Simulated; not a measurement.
A structure relaxed at PBE-D4/def2-SVP, charge 0, singlet:

```xyz
14

Ta   -0.976    0.057    0.964
C     1.223    0.838   -0.217
C     0.148    0.909   -1.144
C    -0.375   -0.412   -1.329
C     0.380   -1.301   -0.503
C     1.351   -0.520    0.200
H     1.798    1.688    0.173
H    -0.234    1.820   -1.622
H    -1.210   -0.696   -1.983
H     0.222   -2.382   -0.409
H     2.069   -0.903    0.936
O    -2.203   -1.175    1.009
Cl   -2.170    2.062    0.827
Cl   -0.025    0.016    3.098
```

Q: Give its formula, name or SMILES.

A: TaCpOCl2 (C₅H₅Cl₂OTa).

Q: Summarise the bond lengths by kind (pairs closer than 1.2 times the sum of covalent radii, bridged metal pairs left out).

A: 5 × C–Ta 2.41 to 2.62 Å; 5 × C–C 1.42 to 1.43 Å; 2 × Cl–Ta 2.34 Å; 1 × O–Ta 1.74 Å; 5 × C–H 1.10 Å. The metal has 8 neighbours: C 2.62 Å, C 2.54 Å, C 2.42 Å, C 2.41 Å, C 2.52 Å, O 1.74 Å, Cl 2.34 Å, Cl 2.34 Å.

In the def2 sets Ta takes a core potential; there is no spin–orbit coupling.

The PBE-D4/def2-SVP relaxation behind this (14 atoms in its input) took 18 s of wall time on 4 threads of Arm Neoverse V1. Command: `dft run in.yaml --threads 4 --pin off --events-out ev --progress --plain --max-ram 4787MiB`. The host was shared, so the time is rough. The program was a development build.
